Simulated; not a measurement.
(1) Predict a relaxed structure of cis-PdBr2(CNMe)2 (C₄H₆Br₂N₂Pd), charge 0, singlet, at PBE0-D4/def2-SVP.

Results:

(1) 
```xyz
15

Pd   -1.491    0.723   -0.259
Br   -3.592    0.661    0.992
Br   -2.331    2.206   -2.013
C     0.133    0.824   -1.296
N     1.081    0.928   -1.963
C     2.129    1.158   -2.871
H     1.787    1.850   -3.654
H     2.440    0.212   -3.335
H     2.989    1.600   -2.348
C    -0.904   -0.447    1.159
N    -0.615   -1.150    2.040
C    -0.439   -1.977    3.163
H    -1.370   -1.995    3.749
H     0.377   -1.592    3.791
H    -0.193   -2.999    2.843
```
Point group C2v (tolerance 0.1 Å). The metal has 4 neighbours: Br 2.45 Å, Br 2.45 Å, C 1.93 Å, C 1.93 Å. This is one stationary point.

In the def2 sets Pd takes a core potential; there is no spin–orbit coupling.

Timing: the PBE0-D4/def2-SVP relaxation behind this (15 atoms in its input) took 29 s of wall time on 4 threads of AMD EPYC 9R45. The host was shared with other jobs. The program was a development build.
